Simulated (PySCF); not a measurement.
Match the calculated data to a structure.

All candidates are C6H13N.

| technique | computed result |
| --- | --- |
| Triplet | lowest triplet excitation (Tamm–Dancoff): 6.49 eV [TDA wB97X-D/def2-SVPD] |
| 13C NMR | chemical shifts (computed TMS as zero) by class: 52.2 (1 C), 40.5 (2 C), 28.4 (2 C), 28.2 (1 C) ppm [GIAO B97-2/pcSseg-1] |
| Polarisability | 78.7 au [wB97X-D/def2-SVPD] |
| UV, first state | lowest singlet excitation: 6.67 eV (186 nm, f = 0.032) [TDDFT wB97X-D/def2-SVPD] |
| 1H NMR | chemical shifts (computed TMS as zero) by class: 2.07 (1 H), 1.73 (2 H), 1.60 (2 H), 1.46 (1 H), 1.20 (2 H), 0.96 (1 H), 0.65 (2 H), 0.19 (2 H) ppm [GIAO B97-2/pcSseg-1] |
| Rotational structure | rotational constants A, B, C: 4.280, 2.218, 1.611 GHz [PBE0-D3(BJ)/def2-SVP] |

The electronic properties come from PySCF, for the isolated species, density fitting. Levels stand in brackets. The structure is a single PBE0-D3(BJ)/def2-SVP conformer in the gas phase; no vibrational or solvent corrections. NMR classes are plain means over equivalent atoms (diastereotopic ones count apart unless rotation or inversion swaps them), as if these changed places fast.

Problem. Which candidate is it?
A. `NC1CCCCC1`
B. `CC[C@H](C)N1CC1`
C. `CC1(C)CCCN1`

Solution. A. It is `NC1CCCCC1`. Numbering: `[NH2:1][CH:2]1[CH2:3][CH2:4][CH2:5][CH2:6][CH2:7]1`. Its formula, C6H13N, gives 1 degree of unsaturation: 1 ring and 0 π bonds in the structure found. 6 carbons fall into 4 classes; from least to most shielded: ring sp3 carbon bound to nitrogen [C2] (52.2 ppm), ring CH2 carbon [C3/C7] (40.5 ppm, 2 C, up to 6.8 ppm apart in this geometry), ring CH2 carbon [C4/C6] (28.4 ppm, 2 C), ring CH2 carbon [C5] (28.2 ppm). Hydrogen classes from least to most shielded: 1 H on an sp3 carbon bound to nitrogen, C2 (2.07 ppm), 2 H on 2 ring CH2 carbons, C3/C7 (1.73 ppm), 2 H on 2 ring CH2 carbons, C4/C6 (1.60 ppm), 1 H on a ring CH2 carbon, C5 (1.46 ppm), 2 H on 2 ring CH2 carbons, C4/C6 (1.20 ppm), 1 H on a ring CH2 carbon, C5 (0.96 ppm), 2 H on 2 ring CH2 carbons, C3/C7 (0.65 ppm), 2 H on a primary amine nitrogen, N1 (0.19 ppm, a mean of values up to 0.7 ppm apart in this geometry). By its constants the optimised geometry is an asymmetric top.

The others, at the same levels:
- `CC1(C)CCCN1` fails: its computed lowest singlet excitation is 6.17 eV (201 nm, f = 0.003) (against 6.67 eV), rotational constant A is 3.949 GHz (against 4.280 GHz) and smallest rotational constant is 2.119 GHz (against 1.611 GHz).
- `CC[C@H](C)N1CC1` fails: its computed lowest singlet excitation is 7.14 eV (174 nm, f = 0.045) (against 6.67 eV), lowest triplet excitation (Tamm–Dancoff) is 7.02 eV (against 6.49 eV) and static isotropic polarisability is 80.3 au (against 78.7 au).

Each candidate is one conformer, not necessarily the lowest. Dipoles, sizes and rotational constants follow the conformer. The torsions of the flexible species, by atom-mapped SMILES:
- `[CH3:1][CH2:2][C@H:3]([CH3:4])[N:5]1[CH2:6][CH2:7]1`: C1–C2–C3–C4 -63°, C2–C3–N5–C6 -83°

The conformers of `NC1CCCCC1` and `CC1(C)CCCN1` aren't listed.

Wall-clock times with 20 atoms in the input: B97-2/pcSseg-1 NMR shielding, 23 s; PBE0-D3(BJ)/def2-SVP geometry optimisation (2 runs), 38 to 42 s each; TDDFT wB97X-D/def2-SVPD (3 runs), 44 s to 1.9 min each. They ran on one thread (processor not recorded). Each time covers all that its run computed.
